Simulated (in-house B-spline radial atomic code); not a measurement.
A radial electron density 4πr²n(r) was computed for an atom or ion in its tabulated ground configuration with an all-electron radial atomic-structure program (B-spline basis); method: Dirac-Hartree-Fock, average of configuration. Columns: r (bohr), 4πr²n(r) (electrons per bohr), bar.

```
0.000255    3.779 #
0.000306     4.97 #
0.000366    6.465 ##
0.000439    8.401 ##
0.000526    10.84 ###
0.000631    13.95 ###
0.000756    17.82 ####
0.000906    22.63 ######
 0.00109    28.71 #######
  0.0013    35.75 #########
 0.00156    44.47 ###########
 0.00187    54.69 #############
 0.00224     66.4 ################
 0.00269    79.71 ###################
 0.00322    93.79 #######################
 0.00386    108.4 ##########################
 0.00462    122.2 ##############################
 0.00554    134.3 #################################
 0.00664    143.2 ###################################
 0.00796    147.5 ####################################
 0.00954    146.8 ####################################
  0.0114    141.9 ###################################
  0.0137    134.8 #################################
  0.0164    129.9 ################################
  0.0197    131.2 ################################
  0.0236    141.3 ##################################
  0.0283    158.3 #######################################
  0.0339    174.6 ###########################################
  0.0406    180.5 ############################################
  0.0487    170.5 ##########################################
  0.0584    150.2 #####################################
  0.0699    135.9 #################################
  0.0838    140.6 ##################################
     0.1    157.9 ######################################
    0.12    163.6 ########################################
   0.144    137.7 ##################################
   0.173    92.39 #######################
   0.207    59.89 ###############
   0.248    49.18 ############
   0.298    42.68 ##########
   0.357    27.52 #######
   0.428    11.22 ###
   0.513    2.679 #
   0.615   0.3452 
   0.737  0.02191 
   0.883 0.0006096 
    1.06 5.896e-06
```

**Question.** Which atom or ion is it?
A. Pu59+
B. Np58+
C. U58+
D. Pu58+

**Answer.** D. The area under the curve, ∫4πr²n dr = ∫r·4πr²n d(ln r) on this logarithmic grid, is 36 electrons, which only this option has. The configuration is [Ar] 3d10 4s2 4p6.

Timing: a run of the calculation behind this took 0.6 s on one thread (processor not recorded).
